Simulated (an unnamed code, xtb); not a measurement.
One start relaxed at several levels (xtb for GFN2-xTB, else the unnamed code in def2-TZVP with def2 ECPs; the unnamed code runs restricted): GeI4, start shape: trigonal monopyramidal.

```xyz
5

Ge    -0.1645    -0.3488    -0.3671
I      0.6581     1.3950     1.4684
I     -0.3050     1.6096    -2.1647
I     -2.2834    -0.9308     1.1355
I      2.0948    -1.7251    -0.0721
```
Charge 0, spin multiplicity 1.

Bonds are judged by distance (1.2 times the sum of covalent radii, 1.32 for bridging hydrogen, 1.5 where pieces are held stiffly; atoms across a flat four-ring of two O, N, S or halogen bridges, and doubly bridged s-block atoms, are not joined).

```csv
level,first stationary point,lowering from it (kcal/mol),final structure,point group,Ge–I bonds (Å),lowest mode (cm⁻¹),"rough cost (core-s, shared machine)"
GFN2-xTB,minimum,0.0,"same bonds, tetrahedral",Td,2.561,52,-
PBE,minimum,0.0,"same bonds, tetrahedral",Td,2.535,49,200
PBE0,minimum,0.0,"same bonds, tetrahedral",Td,2.506,52,500
```
